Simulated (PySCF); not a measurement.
# Cm⁷²⁺: ionisation energy

Cm⁷²⁺ [Ar] 3d6 (5D) → Cm⁷³⁺ [Ar] 3d5 (6S), as a difference of total energies. Calculation: PySCF 2.14, in an uncontracted even-tempered set (17 s from 24 bohr⁻², ratio 2.5; 13 p from 31 bohr⁻², ratio 2.5; 7 d from 31 bohr⁻², ratio 2.5; 4 f from 120 bohr⁻², ratio 2.7; 3 g from 170 bohr⁻², ratio 2.7); scalar relativity by spin-free X2C-1e. Correlated levels: outer shells: [Ne] frozen; virtual orbitals above 40 to 60 times the deepest correlated orbital energy dropped. The calculations carry no spin-orbit coupling.

```json
{"method": "UHF", "ionisation energy (eV)": "9080.9"}
{"method": "LDA", "ionisation energy (eV)": "9081.7"}
{"method": "PBE", "ionisation energy (eV)": "9084.2"}
{"method": "PBE0", "ionisation energy (eV)": "9083.9"}
{"method": "r2SCAN", "ionisation energy (eV)": "9084.8"}
{"method": "M06", "ionisation energy (eV)": "9079.7"}
{"method": "TPSSh", "ionisation energy (eV)": "9083.7"}
{"method": "MP2 (outer shells)", "ionisation energy (eV)": "9082.2"}
{"method": "SCS-MP2 (outer shells)", "ionisation energy (eV)": "9082.4"}
```

Spin-orbit coupling is strong in these open shells (close to jj coupling). The scalar numbers leave it out and a first-order estimate fails, so it can dominate the gap to the real levels.

Breit and QED terms and the two-electron picture change are absent.

For comparison: 9000 ± 70 eV (theoretical estimate listed by NIST; NIST Atomic Spectra Database, ionization energies).
